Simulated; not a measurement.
Results of a calculation; reference values are marked as such.
The polonium ion Po61+, configuration [Ar] 3d5. Code: a radial shooting solver on a logarithmic mesh with Libxc functionals. Model: scalar-relativistic Kohn-Sham, OLYP, spin-unpolarised, spherical densities, finite nucleus; Fermi nuclear charge, rms radius 5.5628 fm.

Radial electron density D(r) = 4 pi r^2 rho(r):

r (bohr)   D(r) (e/bohr)
0.0006627          7.628
0.0008225          10.46
0.001021           14.25
0.001267           19.24
0.001572           25.71
0.001952           33.92
0.002422           44.05
0.003006           56.11
0.003731           69.78
0.00463            84.28
0.005747           98.22
0.007132           109.7
0.008852           116.5
0.01099            117.3
0.01363            112.6
0.01692            105.9
0.021              103.4
0.02607            111.0
0.03235            128.8
0.04015            147.2
0.04983            150.5
0.06135            132.0
0.07614            102.9
0.0945             88.34
0.1173             95.39
0.1456             99.28
0.1807             76.28
0.2242             38.04
0.2783             11.26
0.3454             1.806
0.4286            0.1382
0.532           0.004411

D(r) has 3 maxima, at r = 0.0101, 0.0464, 0.137 bohr, and minima at 0.0202, 0.0960 bohr, inside which lie 1.89, 11.02 electrons.

Time and hardware: the run behind this took 0.06 s of wall time on one thread (processor not recorded).
